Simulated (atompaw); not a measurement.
**Fr (Z = 87): PAW (atompaw) pseudisation with PBE, scalar-relativistic reference atom.**

- Element: Fr
- Generator: atompaw 4.2.0.5
- Type: PAW
- Functional: PBE
- Relativity: scalar-relativistic
- Frozen core: [Rn]
- Valence charge: 1
- Reference configuration: 6d0 7s0.75 7p0 (charge +0.25)
- Partial waves: 7s (bound): rc 3.00 bohr; 7s channel at 1.85 Ry: rc 3.00 bohr; 7p (bound, empty): rc 3.00 bohr; 7p channel at 1.2 Ry: rc 3.00 bohr; 6d (bound, empty): rc 3.00 bohr; 6d channel at 0.4 Ry: rc 3.00 bohr
- Local potential: troulliermartins scheme with l = 3 at 1 Ry, radius 2.30 bohr
- Core correction: smooth core density matched at 2.15 bohr
- Augmentation charge: gaussian compensation charge, radius 2.55 bohr; PAW radius 3.00 bohr; waves and projectors: custom rrkj gramschmidtortho

All-electron outer shells of the reference configuration (PBE, scalar-relativistic, ld1.x):

```csv
shell,level (eV),outermost node (bohr),outermost maximum (bohr)
6s,-29.65,0.88,1.58
6p,-13.39,1.01,1.93
7s,-3.06,2.12,4.47
7p,-1.28,2.79,6.66
6d,-1.05,1.28,3.89
```

Q: Does the generator finish with these settings?

A: No. atompaw 4.2.0.5 stopped with "atompaw: The overlap operator has at least one negative eigenvalue!": the overlap operator built from these waves and projectors is not positive definite.

The atompaw run behind this lasted 41 s of wall time on one thread (processor not recorded).
